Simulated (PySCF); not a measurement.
These compounds are isomers of formula C$_{5}$H$_{13}$OPSi.

A. `O1CCP(C[SiH3])CC1`
B. SMILES C1P([SiH2]C)CCOC1
C. `C(/CC)=C\CO[SiH2]P`
D. `InChI=1S/C5H13OPSi/c1-8-4-2-7(6)3-5-8/h7-8H,2-5H2,1H3`
E. `CP1(=O)CC[SiH2]CC1`

Spectrum 1. $^{1}$H NMR (300 MHz, computed): δ 6.22 (m, 1H), 5.78 (m, 1H), 5.45 (m, 2H), 4.28 (d, 2H), 2.21 (m, 2H), 1.15 (t, 3H), 0.92 (m, 2H). $^{13}$C{$^{1}$H} NMR (computed): δ 143.1 (CH), 133.0 (CH), 71.5 (CH2), 28.5 (CH2), 11.9 (CH3).

Spectrum 2. $^{1}$H NMR (300 MHz, computed): δ 3.96 (m, 4H), 3.90 (m, 3H), 1.52 (m, 4H), 0.78 (m, 2H). $^{13}$C{$^{1}$H} NMR (computed): δ 70.6 (CH2), 36.1 (CH2), 14.3 (CH2).

Spectrum 3. $^{1}$H NMR (300 MHz, computed): δ 7.02 (m, 1H), 4.21 (m, 1H), 2.36 (m, 2H), 1.86 (m, 2H), 1.10 (m, 2H), 0.71 (m, 2H), -0.04 (d, 3H). $^{13}$C{$^{1}$H} NMR (computed): δ 29.7 (CH2), 8.2 (CH2), -4.7 (CH3).

Spectrum 4. $^{1}$H NMR (300 MHz, computed): δ 4.26 (m, 2H), 4.01 (m, 4H), 1.55 (m, 4H), 0.21 (m, 3H). $^{13}$C{$^{1}$H} NMR (computed): δ 72.2 (CH2), 23.9 (CH2), -9.0 (CH3).

Spectrum 5. $^{1}$H NMR (300 MHz, computed): δ 4.11 (m, 1H), 3.99 (m, 1H), 2.07 (m, 2H), 1.78 (m, 2H), 1.30 (m, 2H), 1.18 (m, 3H), 1.00 (m, 2H). $^{13}$C{$^{1}$H} NMR (computed): δ 31.1 (CH2), 20.3 (CH3), 4.1 (CH2).

PySCF 2.14.0 with density-fitted response routines calculation with shieldings: GIAO PBE0/pcSseg-1 and coordinates at the GFN2-xTB level; no relativistic terms, single conformer, averaged over atoms made equivalent by symmetry, fast rotation or ring inversion, isolated molecule.

Scale: $^{1}$H (σ = 31.72 ppm), $^{13}$C (σ = 186.93 ppm) vs TMS (reference shieldings calculated alike). Splittings of carbon signals by F and P are missing where no couplings were computed. Where no couplings were computed, multiplicities follow the n + 1 count of equivalent neighbours, and m marks all less simple cases (inequivalent or close neighbours, rings, F or P nearby). Shifts are as computed. Against solution values, carbons near 30 ppm lie about +3 ppm off and those near 130 ppm about +5 ppm. Of 1211 compounds with measured shifts, 218 miss one by over three times the rms of a fit or turn the order of signals round; such compounds aren't used in these exercises.

Which spectrum belongs to which compound?

Answers

1–C, 2–A, 3–D, 4–B, 5–E.

- Spectrum 1 (C): 5 $^{13}$C signals; δC 143.1 is an alkene CH; δC 133.0 is an alkene CH.
- Spectrum 2 (A): 3 $^{13}$C signals; δC 70.6 is an sp3 CH2 bonded to O; δH 3.96 is the hydrogen on an sp3 CH2 bonded to O.
- Spectrum 3 (D): 3 $^{13}$C signals; δC 8.2 is an sp3 CH2 bonded to Si; δC -4.7 is a methyl carbon bonded to Si.
- Spectrum 4 (B): 3 $^{13}$C signals; δC 72.2 is an sp3 CH2 bonded to O; δC -9.0 is a methyl carbon bonded to Si.
- Spectrum 5 (E): 3 $^{13}$C signals; δC 4.1 is an sp3 CH2 bonded to Si; δC 31.1 is an sp3 CH2 bonded to P.

Cost: 5 timed runs behind this (PBE0/pcSseg-1 NMR shielding; inputs of 21 atoms) took 39 s to 1.9 min of wall time each (median 44 s), on one thread of Arm Neoverse V1 or Intel Xeon at 2.5 GHz (where recorded). Some hosts were shared, so the times are rough.
